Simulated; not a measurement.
Someone proposes this structure and relaxes it. Hf(OH)4 (intended: SMILES [OH][Hf]([OH])([OH])[OH]), all coordinates scaled by 0.88.

```xyz
9

Hf     0.0198    -0.1988    -0.0395
O      1.3359    -0.3535    -1.0159
H      1.8800     0.2962    -0.9755
O      0.4140    -0.0003     1.5442
H      0.2995     0.8106     1.7703
O     -0.5836     1.2610    -0.5071
H     -0.8995     1.2328    -1.2946
O     -1.1438    -1.3600    -0.1220
H     -1.3222    -1.6880     0.6400
```
Charge 0, spin multiplicity 1.

The numbers are results of PBE0/def2-TZVP with def2 ECPs, restricted as run, not measurements.

After 32 energy evaluations the energy has fallen by 1173.2 kJ/mol and it relaxes to the intended Hf(OH)4, with all Hf–O and O–H bonds kept. The short Hf···H contacts of the compressed start are no longer counted as bonds: Hf1–H3 (2.14 → 2.83 Å), Hf1–H5 (2.09 → 2.83 Å), Hf1–H7 (2.11 → 2.83 Å), Hf1–H9 (2.12 → 2.83 Å). The end point (S4): minimum.

Final geometry:
```xyz
9

Hf     0.0001    -0.0004    -0.0001
O      1.5622    -0.4704    -1.0422
H      2.4879    -0.4733    -1.2602
O      0.5499     0.5110     1.7842
H      0.5237     1.0280     2.5820
O     -0.9215     1.4824    -0.8361
H     -1.5913     1.8923    -1.3726
O     -1.1900    -1.5241     0.0941
H     -1.4208    -2.4457     0.0508
```

Spin–orbit coupling is left out, which matters for heavy atoms. Bonds are judged by distance (1.2 times the sum of covalent radii, 1.32 for bridging hydrogen, 1.5 where pieces are held stiffly; atoms across a flat four-ring of two O, N, S or halogen bridges, and doubly bridged s-block atoms, are not joined).
